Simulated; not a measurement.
I IV, 50 electrons, occupied as [Kr] 4d10 5s2 5p1 4f1 (not the ground configuration). Calculated with a radial shooting solver on a logarithmic mesh with Libxc functionals: scalar-relativistic Kohn-Sham, r2SCAN, spin-polarised, spherical densities, finite nucleus; open shells are filled with parallel spins first (spin-orbit coupling, left out, can overturn this in heavy ions); meta-GGA in the generalised Kohn-Sham scheme; Fermi nuclear charge, rms radius 4.75 fm.

Normalised radial functions P(r) = r R(r), r in bohr:

```
   r/bohr * 4d down, o 5p down, + 4f up (the largest magnitude, 1.15, reaches the edge; | marks zero, & curves that meet)
 0.004086                             &
 0.005494                             &
 0.007327                             &
 0.009851                             &o
  0.01314                             &o
  0.01767                             &o
  0.02375                             & o
  0.03168                             +* o
  0.04259                             + * o
   0.0568                             +  *o
  0.07637                             +   o *
   0.1027                             + o      *
   0.1369                           o |+           *
   0.1841                        o    |+             *
   0.2456                       o     | +         *
   0.3302                           o |  *+
   0.4439                  *          |    o+
   0.5921      *                      |        +o
    0.796  *                          |     o   +
    1.062       *                 o   |           +
    1.427              o *            |            +
    1.919          o             *    |            +
     2.56              o            * |           +
    3.441                      o      *         +
     4.59                           o *      +
    6.171                             &  +
    8.297                             &+
```

4d down: eigenvalue -84.037 eV, 1 radial node at r = 0.354 bohr, <r> = 0.914 bohr, 90 % of the charge inside 1.39 bohr. 5p down (empty): eigenvalue -33.568 eV, 3 radial nodes at r = 0.119, 0.361, 0.951 bohr, <r> = 2.06 bohr, 90 % of the charge inside 2.96 bohr. 4f up: eigenvalue -13.842 eV, 0 radial nodes, <r> = 2.54 bohr, 90 % of the charge inside 4.33 bohr.

Timing: the run behind this needed 0.21 s on one thread (processor not recorded).
